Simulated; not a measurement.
**Molecular dynamics of ClGe₂H₅O₂**

input.yaml

```yaml
crystal:
  periodic: [false, false, false]
  atoms:
    - { symbol: Ge, position_ang: [-0.264067, -0.060368, 0.209112] }
    - { symbol: Ge, position_ang: [0.000682, 0.103847, 2.641099] }
    - { symbol: H, position_ang: [-1.389518, 0.061981, 3.324899] }
    - { symbol: H, position_ang: [0.861849, -1.100255, 3.100841] }
    - { symbol: H, position_ang: [0.729282, 1.431775, 2.965152] }
    - { symbol: Cl, position_ang: [1.737318, -0.142414, -0.760632] }
    - { symbol: O, position_ang: [-1.183691, 1.378688, -0.344215] }
    - { symbol: H, position_ang: [-1.48624, 1.263851, -1.268487] }
    - { symbol: O, position_ang: [-1.142463, -1.508483, -0.415609] }
    - { symbol: H, position_ang: [-0.516752, -2.125022, -0.846861] }
basis:
  gaussian: { orbitals: def2-SVP }
hamiltonian:
  xc: blyp
  dispersion: d4
md:
  timestep: 0.5
  n_steps: 150
  ensemble: nve
  temperature: 700.0
  initial_velocities: maxwell_boltzmann
  seed: 295391
```

Launched with:

```bash
$ dft run input.yaml --threads 4 --pin off --max-ram 5120MiB --backend cpu --events-out ev --progress --plain --runs-dir out
```

It starts from a relaxed structure.

Output, in part (step lines, the closing report, with atoms numbered from 0):

```
md step     0: t =     0.00 fs  T =   700.0 K  F+E_penalty+E_count = -129718.35895019 eV  E_kin = 0.723856 eV  conserved = -129717.63509419 eV  (29 SCF iters)
[... lines left out ...]
Total energy: -129718.03008706 eV, -4767.0496796608 hartree
Atom 0 at    -0.285518     0.041820     0.204771 Å, force    -0.527091    -0.526298    -0.784931 eV/Å
Atom 1 at     0.021169     0.008633     2.640654 Å, force    -0.316160    -0.955363    -0.121641 eV/Å
Atom 2 at    -0.942272     1.007088     3.272837 Å, force    -0.092717     0.347401     0.319916 eV/Å
Atom 3 at    -0.354892    -1.474663     3.114860 Å, force     0.191790     0.714868    -0.248688 eV/Å
Atom 4 at     1.516138     0.257880     2.819334 Å, force     0.307598     0.220137     0.294953 eV/Å
Atom 5 at     1.724559    -0.068387    -0.728023 Å, force     0.041496     0.071438    -0.008630 eV/Å
Atom 6 at    -1.229458     1.260961    -0.817004 Å, force     0.963467     0.319855     0.173365 eV/Å
Atom 7 at    -0.609824     1.968563    -1.186941 Å, force    -0.705374    -1.028732     0.515376 eV/Å
Atom 8 at    -1.036953    -1.623365    -0.007110 Å, force     0.955570     0.738484     0.611880 eV/Å
Atom 9 at    -1.840589    -1.640544    -0.526117 Å, force    -0.818580     0.098210    -0.751600 eV/Å
Dipole moment:    -0.198701     0.328625     0.275707 e Å
```

The steps, from the saved trajectory:

| time (fs) | T (K) | potential energy less start (eV) | conserved less start (meV/atom) |
| --- | --- | --- | --- |
| 0 | 700 | 0.000 | 0.00 |
| 2.5 | 582 | 0.124 | 0.14 |
| 5 | 500 | 0.207 | 0.09 |
| 7.5 | 452 | 0.258 | 0.13 |
| 10 | 406 | 0.305 | 0.07 |
| 12.5 | 317 | 0.398 | 0.16 |
| 15 | 387 | 0.324 | 0.09 |
| 17.5 | 423 | 0.287 | 0.06 |
| 20 | 357 | 0.356 | 0.16 |
| 22.5 | 407 | 0.304 | 0.08 |
| 25 | 419 | 0.291 | 0.11 |
| 27.5 | 400 | 0.311 | 0.08 |
| 30 | 387 | 0.325 | 0.16 |
| 32.5 | 482 | 0.226 | 0.03 |
| 35 | 416 | 0.295 | 0.14 |
| 37.5 | 389 | 0.323 | 0.11 |
| 40 | 405 | 0.306 | 0.09 |
| 42.5 | 379 | 0.333 | 0.09 |
| 45 | 335 | 0.379 | 0.11 |
| 47.5 | 366 | 0.346 | 0.12 |
| 50 | 405 | 0.305 | 0.06 |
| 52.5 | 369 | 0.344 | 0.17 |
| 55 | 446 | 0.264 | 0.06 |
| 57.5 | 442 | 0.268 | 0.10 |
| 60 | 383 | 0.328 | 0.08 |
| 62.5 | 302 | 0.413 | 0.14 |
| 65 | 288 | 0.427 | 0.08 |
| 67.5 | 233 | 0.484 | 0.13 |
| 70 | 261 | 0.455 | 0.14 |
| 72.5 | 375 | 0.336 | 0.05 |
| 75 | 383 | 0.329 | 0.12 |

The run went to its last step. The conserved energy stayed within 0.18 meV per atom of its start (net change 0.12 meV per atom), so the integration is sound. Over the second half the temperature averaged 0.51 of the 700 K drawn at the start: a run that starts near a minimum puts about half its kinetic energy into the potential. A run of 0.075 ps of so small a system gives no equilibrium averages.

The same pairs are bonded in the first frame and the last. Pairs count as bonded within 1.25 times the sum of covalent radii (0.12 Å more for H–H).

Last frame:

```xyz
10
Properties=species:S:1:pos:R:3
Ge -0.285 0.042 0.205
Ge 0.021 0.009 2.641
H -0.942 1.007 3.273
H -0.355 -1.475 3.115
H 1.516 0.258 2.819
Cl 1.725 -0.068 -0.728
O -1.230 1.261 -0.817
H -0.610 1.969 -1.187
O -1.037 -1.623 -0.007
H -1.841 -1.641 -0.526
```

Run time: 3.8 min on 4 threads of Arm Neoverse V1, with other jobs on the host, peak memory 0.21 GiB.
